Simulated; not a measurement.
The numbers below are computed, except where a source is named.
Question: These are the eigenvalues of the occupied orbitals of an atom or ion with whole-number occupations (eV). Code: a radial shooting solver on a logarithmic mesh with Libxc functionals. Model: scalar-relativistic Kohn-Sham, PBEsol, spin-polarised, spherical densities, finite nucleus; Fermi nuclear charge, rms radius of each element as measured or else 0.836 A^(1/3) + 0.57 fm.

orbital  eigenvalue
1s down   -139101.9
1s up     -139101.9
2s up     -26900.58
2s down   -26900.54
2p up     -21760.53
2p down   -21760.49
3s up     -7069.720
3s down   -7068.958
3p up     -5666.575
3p down   -5665.769
3d up     -4581.952
3d down   -4581.307
4s up     -1993.123
4s down   -1992.622
4p up     -1535.746
4p down   -1535.307
4d up     -1122.746
4d down   -1122.252
4f up     -702.8704
4f down   -702.1196
5s up     -577.8907
5s down   -575.5416
5p up     -430.0520
5p down   -427.1446
5d up     -286.5874
5d down   -283.3293
6s up     -194.4118
6s down   -191.9176
6p up     -150.3760
5f up     -150.2797
6p down   -148.5995

Which element is it, and in what charge state? The configuration may be excited. Open shells, if any, are filled with parallel spins first.

Answer: Z = 99, einsteinium, charge +9: Es9+ in [Rn] 5f4. The list shows which subshells hold electrons but not how many an open one holds; the 1s level, -5111.9 hartree, gives Z - s = 101.1 by -(Z - s)^2/2, which with screening and relativity narrows Z to a few neighbours, and the depths of the outer levels then fix element, charge and occupations together.

Run time: the calculation behind this took 0.29 s (wall time) on one thread (processor not recorded).
